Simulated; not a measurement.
Values are calculated unless marked as measured or tabulated.
Species: the cerium ion Ce57+. Configuration: 2s1 (not the ground configuration).

Code: a radial shooting solver on a logarithmic mesh with Libxc functionals. Model: scalar-relativistic Kohn-Sham, LDA (Slater exchange, Perdew-Wang correlation), spin-unpolarised, spherical densities, finite nucleus; Fermi nuclear charge, rms radius 4.8771 fm; without spin polarisation the odd electron is poorly described.

Energy parts (eV):
part                     energy
total                 -12118.55
kinetic                13054.43
electron-nucleus      -25204.54
Hartree                  126.59
exchange-correlation     -95.04

Orbitals (lengths in bohr, moments of r in powers of bohr):
\begin{tabular}{lrrr}
orbital & occ. & eigenvalue (eV) & <1/r> \\ \hline
1s & 0 & -47873.60 & 64.09 \\
2s & 1 & -12022.91 & 15.97 \\
2p & 0 & -11595.70 & 15.12 \\
3d & 0 & -5021.175 & 6.523 \\
\end{tabular}

The highest occupied level is 2s at -12022.9 eV. The configuration is held as typed, so some empty levels lie below it. The density falls to 0.001 e/bohr^3 at r = 0.34 bohr. The electron density at the nucleus is 2.486e+04 e/bohr^3 (large components only).

The calculation behind this took 0.02 s of wall time on one thread (processor not recorded).
